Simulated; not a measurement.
Consider the ligand exchange at the In–N bond: `NC[NH][InH2]` + CH₃OH → `C[O][InH2]` + `NCN`.

Isolated molecules relaxed with PBE0-D4/def2-TZVP; ΔE leaves out vibrations. CCSD(T)/CBS is the MP2 limit (def2-TZVPP, def2-QZVPP) plus CCSD(T) − MP2 in def2-TZVPP, frozen cores. This one scheme is used for every species. DFT in def2-TZVPP. Elements past krypton have def2 core potentials. For In outer-core shells are correlated without core-valence functions, which leaves a few kJ/mol of doubt a bond. One conformer a species, not always the lowest. Close contacts that the SMILES don't draw, and that count in the energies: In···N 2.43 Å in `NC[NH][InH2]`.

`NC[NH][InH2]`:

Cartesian coordinates in Å:
```
N 0.118 -0.826 -0.744
C 1.103 0.069 -0.044
N 0.448 0.737 1.033
In -1.524 0.649 0.260
H 0.087 -1.743 -0.310
H 0.325 -0.957 -1.730
H 1.420 0.788 -0.809
H 1.991 -0.494 0.268
H 0.569 0.224 1.898
H -2.694 -0.235 1.169
H -1.843 1.787 -0.992
```

CH₃OH:

```xyz
6

C     0.186    0.302   -0.035
O    -0.086   -1.076   -0.154
H     1.170    0.472   -0.473
H     0.217    0.633    1.011
H    -0.540    0.920   -0.577
H    -0.948   -1.251    0.228
```

`C[O][InH2]`:

```xyz
8

C    -0.989    0.140    0.814
O    -0.472   -0.635   -0.228
In    1.265   -0.270   -1.121
H    -1.967    0.552    0.535
H    -0.345    0.987    1.098
H    -1.134   -0.474    1.712
H     2.051    1.104   -0.465
H     1.591   -1.406   -2.346
```

`NCN`:

Z-matrix (Å, degrees):
```
C
N 1 1.459
N 1 1.440 2 113.7
H 1 1.094 2 106.9 3 -119.6
H 1 1.099 2 113.6 3 122.8
H 2 1.013 1 110.9 3 166.8
H 2 1.014 1 110.8 3 -74.4
H 3 1.012 1 110.9 2 70.0
H 3 1.014 1 109.4 2 -47.9
```

CCSD(T)/CBS gives +11.6 kJ/mol.

Question: Another level gave -2.5 kJ/mol. Which?
A. HF/def2-TZVPP
B. CAM-B3LYP-D4/def2-TZVPP
C. LDA (SPW92)/def2-TZVPP
D. r2SCANh/def2-TZVPP

Answer: B. CAM-B3LYP-D4 -2.5, r2SCANh 3.0, HF/def2-TZVPP -8.3, LDA (SPW92) 8.7 kJ/mol.

Question: What do rigid-rotor, harmonic-oscillator terms from PBE0-D4/def2-TZVP frequencies (298.15 K, 1 bar) make of the CCSD(T)/CBS value? (Best estimate.)

Answer: the program gave: ΔZPE = -0.2 kJ/mol, ΔH = +12.6 kJ/mol, ΔS = 21 J/(mol·K), ΔG = +6.3 kJ/mol.

Largest T1 diagnostic among the species: 0.017.

From r2SCAN to r2SCAN0 (25 % exact exchange), in def2-TZVPP and without D4, ΔE moves by +3.2 kJ/mol. Leaving LDA and LC-ωPBE aside and taking each functional with its dispersion term where it has one, the values, not all of them listed here, spread over 17.1 kJ/mol, from BLYP-D4 to PBE-QIDH. LDA lies +12.6 kJ/mol from PBE without D4.

CCSD(T)/CBS has its own doubt, a few kJ/mol and more with outer-core shells, so smaller differences from it don't rank the levels.

Wall times of runs on species here (6 to 11 atoms): BLYP-D4/def2-TZVPP single point (4 runs), 1.2 to 1.6 s each on 2 to 4 threads; LC-wPBE/def2-TZVPP single point (3 runs), 1.3 to 1.9 s each on 2 to 4 threads; B3LYP-D4/def2-TZVPP single point (4 runs), 1.6 to 2.6 s each on 2 to 4 threads; MP2/def2-QZVPP single point (3 runs), 7.5 to 14 s each on 2 to 4 threads; CCSD(T)/def2-TZVPP single point (4 runs), 6.5 to 41 s each on 2 to 4 threads; CCSD(T)/def2-QZVPP single point, 87 s on 2 threads. They ran on various Arm Neoverse and Intel Xeon processors (where recorded). Some hosts were shared, so the times are rough. The program was a development build.
